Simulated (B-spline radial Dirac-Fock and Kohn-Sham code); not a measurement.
# X-ray lines that fill the M4 vacancy in Sg⁺

System: seaborgium as Sg⁺ in the configuration [Rn] 5f14 6d3 7s2 (predicted ground configuration).

The computed values come from a radial B-spline solver: independent-particle radiative and Coulomb Auger rates from relativistic LDA hole-state orbitals, with Dirac-Fock energies.

```
 line  multipole  energy (eV)  width (meV)  share (%)
  Mζ2         E1       3416.1         18.6       3.98
M4-N3         E1       3946.9         1.30      0.278
   Mβ         E1       4848.0          387       82.7
M4-O2         E1       5131.6         4.73       1.01
M4-O3         E1       5273.7        0.336     0.0718
M4-P2         E1       5575.1        0.895      0.191
M4-O6         E1       5605.1         54.7       11.7
```

The listed lines hold 99.9 % of the radiative rate. The radiative width is 0.468 eV in the length form and 0.471 eV in the velocity form; the two differ because the transition energies are not eigenvalue differences of the potential that gave the orbitals.
